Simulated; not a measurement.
Input (B3LYP-D3(BJ)/def2-TZVP):

Input:
```yaml
crystal:
  periodic: [false, false, false]
  atoms:
    - {symbol: C, position_ang: [-1.30603684, 0.08375883, 0.03885656]}
    - {symbol: C, position_ang: [0.01295166, 0.41301480, 0.02653412]}
    - {symbol: C, position_ang: [1.08933852, -0.45454430, 0.20124662]}
    - {symbol: Cl, position_ang: [2.68618234, 0.15379865, -0.37365284]}
    - {symbol: H, position_ang: [-2.07926448, 0.83387993, 0.13532176]}
    - {symbol: H, position_ang: [-1.63209158, -0.94661008, 0.07164509]}
    - {symbol: H, position_ang: [0.25458512, 1.47694819, 0.02763096]}
    - {symbol: H, position_ang: [1.00266910, -1.49500902, -0.10348287]}
basis:
  gaussian:
    orbitals: def2-TZVP
hamiltonian:
  xc: b3lyp
  dispersion: d3bj
total_charge: -1
relax: {f_tol: 0.002, max_steps: 150}
```

Output:

```
WARN dft: RAYON_NUM_THREADS=4 ignored (pool sized by the plan → 4); use --threads N
Functional definition: B3LYP
integrals: 0.06 GiB planned
979 factors; their error is unknown
mean field: 0.62 GiB planned
mean field evaluation 1: about -15692.9447 eV, gradient 5.2e1 eV
mean field evaluation 2: about -15679.6016 eV, gradient 8.3e1 eV
mean field evaluation 4: about -15699.5446 eV, gradient 1.1e1 eV
mean field evaluation 8: about -15699.8625 eV, gradient 2.2e-1 eV
mean field evaluation 16: about -15699.8816 eV, gradient 3.1e-4 eV
mean field -15699.88160597 eV, -576.9600072573 hartree, gradient 3.1e-5 eV, S^2 0.000000; 0 other end points of the search recorded, 0 dependent functions left out
the calculation of the forces begins
reference -15699.88185610 eV, -576.9600164496 hartree; 20, 20 occupied and 134, 134 virtual orbitals, 979 factors
relax step   1: F+E_penalty+E_count = -15700.15251621 eV  Δ(F+E_penalty+E_count) = +0.000e0 eV  max|allowed force component| = 9.136e-1 eV/Å  Δτ_max = 0.0000 Å  (30 SCF iters, accepted)
these checks for a lower state are left out or cut short: starts, cluster_reference, orbital_swaps, neighbouring_geometries, increment
integrals: 0.06 GiB planned
979 factors; their error is unknown
mean field: 0.61 GiB planned
mean field -15699.90708704 eV, -576.9609436693 hartree, gradient 1.1e-5 eV, S^2 0.000000; 0 other end points of the search recorded, 0 dependent functions left out
the calculation of the forces begins
reference -15699.90733660 eV, -576.9609528407 hartree; 20, 20 occupied and 134, 134 virtual orbitals, 979 factors
relax step   2: F+E_penalty+E_count = -15700.17605706 eV  Δ(F+E_penalty+E_count) = -2.354e-2 eV  max|allowed force component| = 5.300e-1 eV/Å  Δτ_max = 0.0844 Å  (31 SCF iters, accepted)
these checks for a lower state are left out or cut short: starts, cluster_reference, orbital_swaps, neighbouring_geometries, increment
integrals: 0.06 GiB planned
979 factors; their error is unknown
mean field: 0.61 GiB planned
mean field evaluation 32: about -15699.9237 eV, gradient 1.4e-5 eV
mean field -15699.92371464 eV, -576.9615547225 hartree, gradient 1.4e-5 eV, S^2 0.000000; 0 other end points of the search recorded, 0 dependent functions left out
the calculation of the forces begins
reference -15699.92396482 eV, -576.9615639164 hartree; 20, 20 occupied and 134, 134 virtual orbitals, 979 factors
relax step   3: F+E_penalty+E_count = -15700.19220485 eV  Δ(F+E_penalty+E_count) = -1.615e-2 eV  max|allowed force component| = 2.512e-1 eV/Å  Δτ_max = 0.0446 Å  (31 SCF iters, accepted)
these checks for a lower state are left out or cut short: starts, cluster_reference, orbital_swaps, neighbouring_geometries, increment
integrals: 0.06 GiB planned
979 factors; their error is unknown
mean field: 0.61 GiB planned
mean field -15699.92657950 eV, -576.9616600043 hartree, gradient 1.4e-5 eV, S^2 0.000000; 0 other end points of the search recorded, 0 dependent functions left out
the calculation of the forces begins
reference -15699.92683016 eV, -576.9616692157 hartree; 20, 20 occupied and 134, 134 virtual orbitals, 979 factors
relax step   4: F+E_penalty+E_count = -15700.19492336 eV  Δ(F+E_penalty+E_count) = -2.719e-3 eV  max|allowed force component| = 1.092e-1 eV/Å  Δτ_max = 0.0178 Å  (33 SCF iters, accepted)
these checks for a lower state are left out or cut short: starts, cluster_reference, orbital_swaps, neighbouring_geometries, increment
integrals: 0.06 GiB planned
979 factors; their error is unknown
mean field: 0.61 GiB planned
mean field -15699.92788413 eV, -576.9617079484 hartree, gradient 1.4e-5 eV, S^2 0.000000; 0 other end points of the search recorded, 0 dependent functions left out
the calculation of the forces begins
reference -15699.92813493 eV, -576.9617171650 hartree; 20, 20 occupied and 134, 134 virtual orbitals, 979 factors
relax step   5: F+E_penalty+E_count = -15700.19597269 eV  Δ(F+E_penalty+E_count) = -1.049e-3 eV  max|allowed force component| = 3.992e-2 eV/Å  Δτ_max = 0.0107 Å  (34 SCF iters, accepted)
these checks for a lower state are left out or cut short: starts, cluster_reference, orbital_swaps, neighbouring_geometries, increment
integrals: 0.06 GiB planned
979 factors; their error is unknown
mean field: 0.62 GiB planned
mean field -15699.92793881 eV, -576.9617099578 hartree, gradient 1.4e-5 eV, S^2 0.000000; 0 other end points of the search recorded, 0 dependent functions left out
the calculation of the forces begins
reference -15699.92818956 eV, -576.9617191729 hartree; 20, 20 occupied and 134, 134 virtual orbitals, 979 factors
relax step   6: F+E_penalty+E_count = -15700.19607438 eV  Δ(F+E_penalty+E_count) = -1.017e-4 eV  max|allowed force component| = 1.553e-2 eV/Å  Δτ_max = 0.0030 Å  (35 SCF iters, accepted)
these checks for a lower state are left out or cut short: starts, cluster_reference, orbital_swaps, neighbouring_geometries, increment
integrals: 0.06 GiB planned
979 factors; their error is unknown
mean field: 0.61 GiB planned
mean field -15699.92799080 eV, -576.9617118684 hartree, gradient 1.4e-5 eV, S^2 0.000000; 0 other end points of the search recorded, 0 dependent functions left out
the calculation of the forces begins
reference -15699.92824163 eV, -576.9617210862 hartree; 20, 20 occupied and 134, 134 virtual orbitals, 979 factors
relax step   7: F+E_penalty+E_count = -15700.19603033 eV  Δ(F+E_penalty+E_count) = +4.405e-5 eV  max|allowed force component| = 4.176e-2 eV/Å  Δτ_max = 0.0035 Å  (33 SCF iters, rejected (line search))
these checks for a lower state are left out or cut short: starts, cluster_reference, orbital_swaps, neighbouring_geometries, increment
integrals: 0.06 GiB planned
979 factors; their error is unknown
mean field: 0.61 GiB planned
mean field evaluation 64: about -15699.9277 eV, gradient 4.1e-1 eV
mean field -15699.92797018 eV, -576.9617111106 hartree, gradient 1.4e-5 eV, S^2 0.000000; 0 other end points of the search recorded, 0 dependent functions left out
the calculation of the forces begins
reference -15699.92822092 eV, -576.9617203254 hartree; 20, 20 occupied and 134, 134 virtual orbitals, 979 factors
relax step   8: F+E_penalty+E_count = -15700.19610485 eV  Δ(F+E_penalty+E_count) = -3.048e-5 eV  max|allowed force component| = 8.929e-3 eV/Å  Δτ_max = 0.0017 Å  (35 SCF iters, accepted)
these checks for a lower state are left out or cut short: starts, cluster_reference, orbital_swaps, neighbouring_geometries, increment
integrals: 0.06 GiB planned
979 factors; their error is unknown
mean field: 0.61 GiB planned
mean field -15699.92804354 eV, -576.9617138067 hartree, gradient 1.3e-5 eV, S^2 0.000000; 0 other end points of the search recorded, 0 dependent functions left out
the calculation of the forces begins
reference -15699.92829436 eV, -576.9617230243 hartree; 20, 20 occupied and 134, 134 virtual orbitals, 979 factors
relax step   9: F+E_penalty+E_count = -15700.19612451 eV  Δ(F+E_penalty+E_count) = -1.966e-5 eV  max|allowed force component| = 1.763e-2 eV/Å  Δτ_max = 0.0062 Å  (34 SCF iters, accepted)
these checks for a lower state are left out or cut short: starts, cluster_reference, orbital_swaps, neighbouring_geometries, increment
integrals: 0.06 GiB planned
979 factors; their error is unknown
mean field: 0.61 GiB planned
mean field -15699.92806006 eV, -576.9617144137 hartree, gradient 1.4e-5 eV, S^2 0.000000; 0 other end points of the search recorded, 0 dependent functions left out
the calculation of the forces begins
reference -15699.92831090 eV, -576.9617236318 hartree; 20, 20 occupied and 134, 134 virtual orbitals, 979 factors
relax step  10: F+E_penalty+E_count = -15700.19613433 eV  Δ(F+E_penalty+E_count) = -9.817e-6 eV  max|allowed force component| = 5.844e-3 eV/Å  Δτ_max = 0.0015 Å  (35 SCF iters, accepted)
these checks for a lower state are left out or cut short: starts, cluster_reference, orbital_swaps, neighbouring_geometries, increment
integrals: 0.06 GiB planned
979 factors; their error is unknown
mean field: 0.61 GiB planned
mean field -15699.92804272 eV, -576.9617137767 hartree, gradient 1.4e-5 eV, S^2 0.000000; 0 other end points of the search recorded, 0 dependent functions left out
the calculation of the forces begins
reference -15699.92829356 eV, -576.9617229946 hartree; 20, 20 occupied and 134, 134 virtual orbitals, 979 factors
relax step  11: F+E_penalty+E_count = -15700.19613500 eV  Δ(F+E_penalty+E_count) = -6.767e-7 eV  max|allowed force component| = 7.243e-4 eV/Å  Δτ_max = 0.0004 Å  (35 SCF iters, accepted)
integrals: 0.06 GiB planned
979 factors; their error is unknown
mean field: 0.61 GiB planned
mean field evaluation 96: about -15699.9280 eV, gradient 1.4e-5 eV
mean field -15699.92804272 eV, -576.9617137767 hartree, gradient 1.4e-5 eV, S^2 0.000000; 1 other end points of the search recorded, 0 dependent functions left out
the calculation of the forces begins
reference -15699.92829356 eV, -576.9617229946 hartree; 20, 20 occupied and 134, 134 virtual orbitals, 979 factors
Total energy: -15700.19638583 eV, -576.9715752041 hartree
Atom 0 at    -1.338394     0.085788     0.025060 Å, force    -0.000676     0.000271     0.000343 eV/Å
Atom 1 at     0.007405     0.383625     0.061533 Å, force    -0.000077     0.000724    -0.000478 eV/Å
Atom 2 at     1.112319    -0.459165     0.197762 Å, force     0.000627     0.000002     0.000021 eV/Å
Atom 3 at     2.712204     0.188972    -0.420286 Å, force     0.000318    -0.000161     0.000026 eV/Å
Atom 4 at    -2.079519     0.868908     0.131471 Å, force    -0.000356    -0.000036    -0.000006 eV/Å
Atom 5 at    -1.698129    -0.938631     0.047008 Å, force    -0.000258    -0.000457    -0.000107 eV/Å
Atom 6 at     0.257465     1.446169     0.042385 Å, force     0.000326    -0.000306     0.000152 eV/Å
Atom 7 at     1.054984    -1.510428    -0.060835 Å, force     0.000097    -0.000037     0.000049 eV/Å
Dipole moment:     0.366301     0.064582    -0.162595 e Å
```
